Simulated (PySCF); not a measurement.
# Solvent effects on NMR parameters

Structure with atom numbers: `[CH3:1][N:2]([CH3:3])[c:4]1[cH:5][cH:6][cH:7][cH:8][c:9]1[OH:10]`. Hydrogens are named by the atom that carries them.

GIAO PBE0/pcSseg-1 in PySCF 2.14.0 with density-fitted response routines on one PBE0-D3(BJ)/def2-SVP conformer, non-relativistic, equivalent nuclei averaged. Solvents enter as an IEF-PCM continuum (tetrahydrofuran with ε = 7.4, dimethylsulfoxide with ε = 46.8) around the gas-phase geometry. Shifts are referred to TMS computed in the same medium.

In tetrahydrofuran, δ in ppm: C9 159.7, C4 144.9, C7 133.7, C5 129.0, C6 124.1, C8 117.8, C1/C3 45.7, H(O10) 7.94, H(C5) 7.50, H(C7) 7.36, H(C8) 7.15, H(C6) 7.02, H(C1)/H(C3) 2.53. Dipole moment 3.04 D.

Question: How does each δ change in the more polar medium?

Answer: 
```tsv
atoms	environment	Δδ, dimethylsulfoxide
C9	aromatic carbon bearing oxygen	+0.1
C4	aromatic carbon bearing nitrogen	+0.6
C7	aromatic CH	+0.1
C5	aromatic CH	+0.7
C6	aromatic CH	+0.4
C8	aromatic CH	-0.1
C1/C3	methyl carbon bonded to N	+0.1
H(O10)	hydrogen on a phenol-type oxygen	+0.08
H(C5)	hydrogen on an aromatic CH	+0.08
H(C7)	hydrogen on an aromatic CH	+0.04
H(C8)	hydrogen on an aromatic CH	+0.01
H(C6)	hydrogen on an aromatic CH	+0.05
H(C1)/H(C3)	hydrogen on a methyl carbon bonded to N	+0.01
```

Changes are relative to tetrahydrofuran. The dipole moment becomes 3.20 D in dimethylsulfoxide.

Question: Which nuclei move most (in ppm), and what does the model miss?

Answer: C4 (aromatic carbon bearing nitrogen, +0.6 ppm) and C5 (aromatic CH, +0.7 ppm) in dimethylsulfoxide. A continuum only polarises the solute; specific hydrogen bonds, the anisotropy of aromatic solvents and changes of geometry or conformer are outside it.

Of two timed runs behind this (PBE0/pcSseg-1 NMR shielding; inputs of 21 atoms), the shorter needed 48 s of wall time and the longer 49 s, on one thread (processor not recorded).
